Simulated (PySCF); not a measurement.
C3H8BFO, SMILES COB(C)CF.

Geometry: PBE0-D3(BJ)/def2-SVP. The geometry has at least one imaginary mode, so it is a saddle point at that level. The structure was generated by enumeration, and PubChem lists no compound with its InChIKey, so it may never have been made. One conformer was computed; it need not be the lowest.

The numbers are results of PBE0-D3(BJ)/def2-SVP (PySCF), not measurements.

Frequencies are harmonic and unscaled.

```csv
mode,ν (cm⁻¹),IR (km/mol),moving atoms (share of kinetic energy)
1,32i,0.1,H 96 %
2,52,4.9,"H 37 %, C 33 %, F 27 %"
3,70,0.5,H 91 %
4,165,5.1,"O 38 %, H 33 %, C 22 %"
5,186,3.7,"F 34 %, C 32 %, H 17 %, B 11 %"
6,257,1.9,"C 57 %, H 33 %"
7,393,3.8,"H 42 %, B 41 %, O 13 %"
8,399,5.1,"C 35 %, F 32 %, O 19 %, H 11 %"
9,481,8.2,"O 31 %, H 26 %, C 21 %, B 11 %, F 11 %"
10,666,1.0,"H 75 %, C 23 %"
11,704,0.3,"C 65 %, H 26 %, O 9 %"
12,842,9.9,"H 60 %, C 28 %, O 11 %"
13,949,18.5,"H 39 %, B 36 %, C 24 %"
14,1073,34.8,"C 43 %, B 19 %, F 17 %, O 11 %, H 11 %"
15,1117,67.4,"C 39 %, O 17 %, H 16 %, B 14 %, F 14 %"
16,1171,36.4,"H 55 %, B 24 %, C 14 %"
17,1186,0.4,"H 76 %, C 19 %"
18,1194,37.6,"H 59 %, B 18 %, C 13 %"
19,1247,2.5,H 91 %
20,1303,100.6,"H 63 %, C 25 %, O 8 %"
21,1354,101.5,"H 45 %, C 37 %, B 15 %"
22,1420,138.6,"H 70 %, B 12 %, C 11 %"
23,1428,72.4,"H 78 %, B 10 %, C 10 %"
24,1439,12.9,"H 84 %, C 10 %"
25,1448,9.2,H 96 %
26,1475,0.9,H 97 %
27,1478,7.1,H 96 %
28,1512,136.1,"H 48 %, B 28 %, O 19 %"
29,3032,21.5,H 95 %
30,3048,42.4,H 97 %
31,3050,8.7,H 97 %
32,3081,21.7,"H 91 %, C 9 %"
33,3130,5.7,"H 91 %, C 9 %"
34,3144,17.5,"H 90 %, C 10 %"
35,3150,20.6,"H 90 %, C 10 %"
36,3179,2.9,"H 91 %, C 9 %"
```
